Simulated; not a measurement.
Coupled-cluster diagnostics for Ge3C4.

Geometry of the singlet (PBE0-D4/def2-SVP):

```xyz
7

Ge    2.0587   -1.7500    1.4305
Ge   -1.6306    1.5870    0.5402
Ge    0.2885   -0.0812    1.5818
C     0.3305   -0.4087   -0.8329
C    -0.6234    0.4350   -1.2283
C    -1.5673    1.2991   -1.3779
C     1.1435   -1.0812   -0.1135
```

Correlated methods freeze 31 core orbitals; core or outer-core shells of Ge are correlated, in sets that lack core-valence functions. Another isomer (singlet) lies 0.35 eV lower at PBE0-D4/def2-TZVP; other spin states weren't run for this one.

**Question.** Estimate the CCSD(T) correlation energy, the shares of MP2 and (T), T1 and the reference's ⟨S²⟩ for: charge 0, singlet, own geometry in def2-SVP; and the rough time on 4 threads of Arm Neoverse V2 on a shared host.

**Answer.** 
```csv
state,basis,correlation (eV),MP2 share (%),(T) share (%),T1,⟨S²⟩ (pure),wall time,remarks
"charge 0, singlet, own geometry",def2-SVP,-32.957,97.3,6.0,0.017,0.00 (0.00),51 s,restricted SCF unstable
```
Customary marks for T1 are 0.02 (closed shells), 0.045 (open shells) and about 0.05 (3d metals). T1 stays under 0.02 throughout.
